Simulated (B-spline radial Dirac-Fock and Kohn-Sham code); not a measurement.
# Elastic scattering of 108 keV positrons by the free darmstadtium atom

These are calculated numbers from a B-spline atomic structure program; the model is relativistic (Dirac) partial waves in the static field of the Dirac-Fock atom, without polarisation or absorption potentials.

| θ (°) | dσ/dΩ (a₀²/sr) | Sherman function |
| --- | --- | --- |
| 0 | 771 | 0.000 |
| 0.5 | 513 | 0.000 |
| 1 | 227 | 0.000 |
| 2 | 50.2 | 0.000 |
| 4 | 6.70 | 0.000 |
| 8 | 0.724 | 0.001 |
| 12 | 0.184 | 0.001 |
| 16 | 0.0698 | 0.002 |
| 24 | 0.0166 | 0.004 |
| 32 | 0.00582 | 0.006 |
| 45 | 0.00168 | 0.009 |
| 60 | 0.000593 | 0.013 |
| 75 | 0.000270 | 0.016 |
| 90 | 0.000147 | 0.018 |
| 105 | 9.21e-05 | 0.018 |
| 120 | 6.42e-05 | 0.017 |
| 135 | 4.92e-05 | 0.014 |
| 150 | 4.09e-05 | 0.010 |
| 165 | 3.67e-05 | 0.005 |
| 180 | 3.54e-05 | 0.000 |

Problem. What integrated cross sections go with this distribution?

Solution. The total elastic cross section is 1.05 a₀², the first transport cross section 0.00496 a₀² and the second, weighted with (3/2) sin²θ, 0.0122 a₀². The mean deflection is ⟨1 − cos θ⟩ = 0.00472, and 0.043 % of the collisions scatter beyond 90°.
